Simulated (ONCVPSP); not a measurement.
# Building the ONCV potential for Re (Z = 75) (PBE, scalar-relativistic).

* Element: rhenium (Re)
* Generator: ONCVPSP 4.0.1
* Type: optimised norm-conserving Vanderbilt (ONCV)
* Functional: PBE
* Relativity: scalar-relativistic
* Frozen core: [Kr] 4d10 4f14
* Valence charge: 15
* Reference configuration: 5s2 5p6 5d5 6s2
* Partial waves: 5s+6s: rc 1.30 bohr, ncon 4, nbas 8, qcut 6.9 1/bohr, 2 projectors; 5p: rc 1.65 bohr, ncon 4, nbas 9, qcut 9.2 1/bohr, 1 projector; 5d: rc 0.55 bohr, ncon 4, nbas 7, qcut 20 1/bohr, 1 projector
* Local potential: polynomial inside 0.35 bohr (lpopt 5, dvloc0 6 Ha)
* Core correction: Teter function, fcfact 4.5, rcfact 1.6

All-electron outer shells of the reference configuration (PBE, scalar-relativistic, ld1.x):

| shell | level (eV) | outermost node (bohr) | outermost maximum (bohr) |
| --- | --- | --- | --- |
| 5s | -85.25 | 0.52 | 0.93 |
| 5p | -47.01 | 0.56 | 1.06 |
| 4f | -42.31 | – | 0.41 |
| 6s | -5.94 | 1.24 | 2.57 |
| 5d | -5.37 | 0.62 | 1.41 |

**Question.** Does the generator finish with these settings?

**Answer.** No. ONCVPSP 4.0.1 stopped with "oncvpsp: lschvkbb ERROR 3 2 100": the bound-state solver with the separable projectors failed. The 5d radius of 0.55 bohr lies inside the outermost node of the all-electron wave at 0.62 bohr.

The ONCVPSP run behind this lasted 0.99 s of wall time on one thread (processor not recorded).
